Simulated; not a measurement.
Computed with an electronic-structure code on PBE0-D4/def2-TZVP structures; ΔE is electronic, products minus reactants. CCSD(T)/CBS is the MP2 limit (def2-TZVPP, def2-QZVPP) plus CCSD(T) − MP2 in def2-TZVPP, frozen cores. DFT in def2-TZVPP. B3LYP here is the variant with VWN-RPA as its local correlation; programs differ in this. def2 core potentials past Kr. For Sn outer-core shells are correlated without core-valence functions, which leaves a few kJ/mol of doubt a bond. One conformer a species, not always the lowest.

Consider the substitution at a C–O bond: `CC[O][SnH3]` + `NCN` → `CCNCN` + `[OH][SnH3]`.

`CC[O][SnH3]`:

Z-matrix (Å, degrees):
```
C
C 1 1.511
H 1 1.092 2 110.3
H 1 1.093 2 110.7 3 120.2
H 1 1.092 2 110.3 3 -119.5
O 2 1.408 1 109.1 3 59.7
H 2 1.102 1 109.5 3 -61.9
H 2 1.102 1 109.5 3 -178.6
Sn 6 1.967 2 118.9 1 179.9
H 9 1.709 6 107.5 2 -60.2
H 9 1.709 6 107.5 2 59.2
H 9 1.699 6 103.9 2 179.5
```

`NCN`:

Z-matrix (Å, degrees):
```
C
N 1 1.459
N 1 1.440 2 113.7
H 1 1.094 2 106.9 3 -119.6
H 1 1.099 2 113.6 3 122.8
H 2 1.013 1 110.9 3 166.8
H 2 1.014 1 110.8 3 -74.4
H 3 1.012 1 110.9 2 70.0
H 3 1.014 1 109.4 2 -47.9
```

`CCNCN`:

Z-matrix (Å, degrees):
```
C
C 1 1.524
H 1 1.093 2 110.8
H 1 1.093 2 111.8 3 -120.0
H 1 1.094 2 110.9 3 119.6
N 2 1.447 1 116.3 3 -177.6
H 2 1.096 1 109.4 3 60.2
H 2 1.094 1 109.3 3 -55.6
C 6 1.441 2 115.6 1 -63.4
H 6 1.014 2 111.5 1 61.9
N 9 1.445 6 107.9 2 -175.6
H 9 1.103 6 106.7 2 -51.9
H 9 1.103 6 114.3 2 65.6
H 11 1.013 9 110.0 6 63.9
H 11 1.011 9 111.2 6 -175.8
```

`[OH][SnH3]`:

Z-matrix (Å, degrees):
```
Sn
O 1 1.970
H 1 1.709 2 108.5
H 1 1.698 2 103.1 3 119.8
H 1 1.709 2 108.5 3 -120.5
H 2 0.959 1 113.2 3 60.0
```

```
             level  ΔE (kcal/mol)  difference from CCSD(T)/CBS
           ωB97X-V           -3.8                          0.2
            r2SCAN           -3.5                          0.5
             B3LYP           -2.8                          1.2
     HF/def2-TZVPP           -2.7                          1.3
SCS-MP2/def2-TZVPP           -4.0                          0.0
   CCSD/def2-TZVPP           -3.9                          0.1
CCSD(T)/def2-TZVPP           -3.9                          0.1
SCS-MP2/def2-QZVPP           -4.1                         -0.1
      HF/CBS(def2)           -2.6                          1.4
     MP2/CBS(def2)           -4.8                         -0.8
       CCSD(T)/CBS           -4.0                            0
```

Largest T1 diagnostic among the species: 0.014.

In def2-TZVPP, CCSD(T) changes the Hartree–Fock value by −1.3 kcal/mol (the triples alone add −0.0 kcal/mol) and MP2 changes it by −2.0 kcal/mol.

CCSD(T)/CBS has its own doubt, a few kJ/mol and more with outer-core shells, so smaller differences from it don't rank the levels.

Wall-clock times of runs on species here (6 to 15 atoms): PBE0-D4/def2-TZVPP single point (4 runs), 0.8 to 4.1 s each on 2 to 4 threads; wB97X-V/def2-TZVPP single point (4 runs), 2.5 to 9 s each on 2 to 4 threads; PBE0-D4/def2-TZVP relaxation (4 runs), 5.5 to 25 s each on 2 to 4 threads; PBE0-D4/def2-TZVP vibrational analysis (3 runs), 21 s to 2.9 min each on 2 to 4 threads; CCSD(T)/def2-QZVPP single point, 1.9 min on 4 threads; CCSD(T)/def2-TZVPP single point (4 runs), 9 s to 14 min each on 2 to 4 threads. They ran on Arm Neoverse V1 or Arm Neoverse V2. The hosts were shared, so the times are rough. The program was a development build.
